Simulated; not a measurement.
Reaction (redistribution): `C[CH](C)[Sn][F]` + `C[CH2][InH][NH2]` → `[NH2][Sn][F]` + `C[CH2][InH][CH](C)C`

Program: an electronic-structure code. Geometries: PBE0-D4/def2-TZVP. ΔE: electronic, gas phase. CBS: MP2 limit from def2 TZ/QZ plus the TZ coupled-cluster correction, frozen cores. Functionals use def2-TZVPP. Elements past krypton have def2 core potentials. For In, Sn outer-core shells are correlated without core-valence functions, which leaves a few kJ/mol of doubt a bond. Each species was taken in one conformer, which may not be the lowest.

`C[CH](C)[Sn][F]`:

Z-matrix (Å, degrees):
```
C
C 1 1.523
H 1 1.095 2 112.7
H 1 1.094 2 111.0 3 -120.9
H 1 1.097 2 111.1 3 119.8
C 2 1.523 1 111.7 3 -177.1
Sn 2 2.201 1 109.2 3 62.3
H 2 1.097 1 109.6 3 -55.5
H 6 1.097 2 111.1 1 57.5
H 6 1.094 2 111.0 1 -61.8
H 6 1.095 2 112.7 1 177.3
F 7 1.956 2 91.9 1 60.6
```

`C[CH2][InH][NH2]`:

```xyz
12

C    -1.009   -0.042   -1.255
C    -1.270    0.171    0.230
In    0.520    0.126    1.431
N     2.183   -0.208    0.340
H    -0.536   -1.008   -1.450
H    -0.348    0.726   -1.665
H    -1.936   -0.013   -1.837
H    -1.765    1.130    0.408
H    -1.950   -0.592    0.622
H     0.806    0.317    3.114
H     3.115   -0.264    0.718
H     2.190   -0.343   -0.657
```

`[NH2][Sn][F]`:

```xyz
5

N     0.450    0.508   -0.215
Sn   -1.423   -0.196   -0.309
F    -0.993   -1.688    0.873
H     0.802    1.329   -0.681
H     1.164    0.048    0.332
```

`C[CH2][InH][CH](C)C`:

```xyz
19

C    -2.370    0.839   -1.012
C    -2.442   -0.342   -0.054
In   -0.556   -1.232    0.558
C     1.418   -0.448    0.028
C     1.388    0.959   -0.552
C     2.377   -0.545    1.208
H    -1.806    1.674   -0.589
H    -3.366    1.219   -1.266
H    -1.881    0.572   -1.953
H    -3.041   -1.154   -0.480
H    -2.958   -0.060    0.870
H    -0.605   -2.670    1.545
H     1.770   -1.136   -0.752
H     0.760    1.030   -1.444
H     1.007    1.688    0.171
H     2.396    1.291   -0.833
H     2.444   -1.560    1.607
H     2.074    0.110    2.032
H     3.390   -0.235    0.919
```

```csv
level,ΔE (kcal/mol)
BHLYP,-7.0
MP2/CBS(def2),-6.9
```

Problem. What does CCSD(T)/CBS give? (Best estimate.)

Solution. The calculation gave: -6.5 kcal/mol. The listed levels differ from it by -0.5, -0.4 kcal/mol.

Largest T1 diagnostic among the species: 0.017.

From BLYP to BHLYP (50 % exact exchange), in def2-TZVPP and without D4, ΔE moves by +0.8 kcal/mol. Leaving LDA and LC-ωPBE aside and taking each functional with its dispersion term where it has one, the values, not all of them listed here, spread over 0.9 kcal/mol, from B97M-V to BHLYP-D4.

CCSD(T)/CBS has its own doubt, a few kJ/mol and more with outer-core shells, so smaller differences from it don't rank the levels.

Wall times of runs on species here (5 to 19 atoms): PBE0-D4/def2-TZVPP single point (4 runs), 0.9 to 3.3 s each on 2 to 4 threads, plus one NVIDIA H100 GPU for one of the runs; LC-wPBE/def2-TZVPP single point (3 runs), 1.6 to 3.9 s each on 2 to 4 threads, plus one NVIDIA H100 GPU for one of the runs; PBE0-D4/def2-TZVP relaxation (4 runs), 13 to 34 s each on 2 to 4 threads, plus one NVIDIA H100 GPU for one of the runs; PBE0-D4/def2-TZVP vibrational analysis (3 runs), 23 s to 3.4 min each on 2 to 4 threads. They ran on various AMD EPYC, Arm Neoverse and Intel Xeon processors (where recorded). Some hosts and some GPUs were shared with other jobs. The program was a development build.
